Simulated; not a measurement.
Minus the highest occupied eigenvalue as an estimate of the ionisation energy, Po60+ to Po79+. The LB94 potential has the -1/r tail that LDA and GGA lack but no energy functional. Calculated with a radial shooting solver on a logarithmic mesh with Libxc functionals: non-relativistic Kohn-Sham, LB94 model potential, spin-polarised, spherical densities, point nucleus; open shells are filled with parallel spins first (spin-orbit coupling, left out, can overturn this in heavy ions); relativity is left out, which matters for an element this heavy.

species  configuration     HOMO  -e(HOMO) (eV)  <r> (bohr)  IE, NIST (eV)    kind
Po60+         [Ar] 3d6  3d down         6384.2       0.148           6405  theory
Po61+         [Ar] 3d5    3d up         6569.3       0.147           6557  theory
Po62+         [Ar] 3d4    3d up         6725.4       0.146           6856  theory
Po63+         [Ar] 3d3    3d up         6882.5       0.146           7015  theory
Po64+         [Ar] 3d2    3d up         7040.6       0.145           7191  theory
Po65+         [Ar] 3d1    3d up         7199.5       0.144           7350  theory
Po66+             [Ar]       3p         7634.8       0.167           7810  theory
Po67+     [Ne] 3s2 3p5  3p down         7772.3       0.166           7950  theory
Po68+     [Ne] 3s2 3p4  3p down         7909.9       0.165           8100  theory
Po69+     [Ne] 3s2 3p3    3p up         8070.6       0.165           8240  theory
Po70+     [Ne] 3s2 3p2    3p up         8210.7       0.164           9050  theory
Po71+     [Ne] 3s2 3p1    3p up         8350.8       0.163           9220  theory
Po72+         [Ne] 3s2       3s         8637.4       0.173           9550  theory
Po73+         [Ne] 3s1    3s up         8777.2       0.173           9710  theory
Po74+             [Ne]       2p          20308      0.0628          20670  theory
Po75+     [He] 2s2 2p5  2p down          20671      0.0625          21050  theory
Po76+     [He] 2s2 2p4  2p down          21030      0.0622          21470  theory
Po77+     [He] 2s2 2p3    2p up          21482      0.0618          21860  theory
Po78+     [He] 2s2 2p2    2p up          21854      0.0615          24860  theory
Po79+     [He] 2s2 2p1    2p up          22221      0.0612          25360  theory

Reference values: NIST Atomic Spectra Database (exp. = measured, semi-emp. = semi-empirical, theory = theoretical value adopted there). Relativity is left out here, which matters for elements this heavy. Open shells are spherical and high-spin; term and fine-structure splittings are not resolved. For the highly charged ions the gap to NIST does not measure LB94 alone. Relativity, which these runs lack, binds the s electron of Po73+ more strongly by about 800 eV (Dirac minus Schroedinger energy of a one-electron ion with the same level; inner penetration adds to it), while NIST minus -e(HOMO) is 932.82 eV. Steps in the NIST column where removal passes from j = l + 1/2 to j = l - 1/2 have no counterpart in these runs.

Cost: 20 timed runs behind this took 0.04 to 0.08 s of wall time each (median 0.07 s), on one thread (processor not recorded).
